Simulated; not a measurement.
Values are calculated unless marked as measured or tabulated.
Ac II, 88 electrons, occupied as [Xe] 4f14 5d10 6s1.5 6p6 7s2 7p0.5 (fractional occupations, a model configuration).

Level of theory: scalar-relativistic Kohn-Sham, MS2 meta-GGA, spin-unpolarised, spherical densities, finite nucleus; meta-GGA in the generalised Kohn-Sham scheme; Fermi nuclear charge, rms radius 5.6697 fm (a radial shooting solver on a logarithmic mesh with Libxc functionals).

Energy parts (hartree):
total: -25689.9741
kinetic: 29791.9544
electron-nucleus: -64638.0521
Hartree: 9598.7549
exchange-correlation: -442.6313

Orbitals (lengths in bohr, moments of r in powers of bohr; <r^-3> diverges for s and p1/2; r(90%) holds 90 % of the orbital's charge):
orbital	occ.	eigenvalue (hartree)	<r^-3>	<1/r>	<r>	r(90%)
1s	2	-3934.631	-	115.7	0.01433	0.0264
2s	2	-727.1942	-	27.26	0.06018	0.0939
2p	6	-610.7777	41300	23.16	0.05562	0.0909
3s	2	-181.8549	-	10.08	0.1552	0.228
3p	6	-149.1723	9886	8.910	0.1587	0.237
3d	10	-119.3177	1130	8.294	0.1443	0.223
4s	2	-45.63122	-	4.378	0.3375	0.482
4p	6	-34.91880	2547	3.886	0.3621	0.523
4d	10	-23.60953	263.6	3.507	0.3771	0.558
4f	14	-11.47719	57.64	3.153	0.3788	0.590
5s	2	-10.08272	-	1.933	0.7152	1.01
5p	6	-6.87182	563.5	1.675	0.8044	1.15
5d	10	-3.35438	46.43	1.373	0.9583	1.40
6s	1.5	-1.85525	-	0.8225	1.589	2.25
6p	6	-1.08709	91.92	0.6662	1.928	2.76
7s	2	-0.37850	-	0.3287	3.823	5.43
7p	0.5	-0.22753	13.26	0.2587	4.828	6.90

The highest occupied level is 7p at -6.191 eV. Summed over all electrons, <r^2> = 96.34 bohr^2, which gives a Langevin (diamagnetic) susceptibility term of -76.3 x 10^-6 cm^3/mol. The density falls to 0.001 e/bohr^3 at r = 5.36 bohr.

Cost: the run behind this took 0.22 s (wall time) on one thread of Arm Neoverse N1. The host was shared with other jobs, which can slow a run.
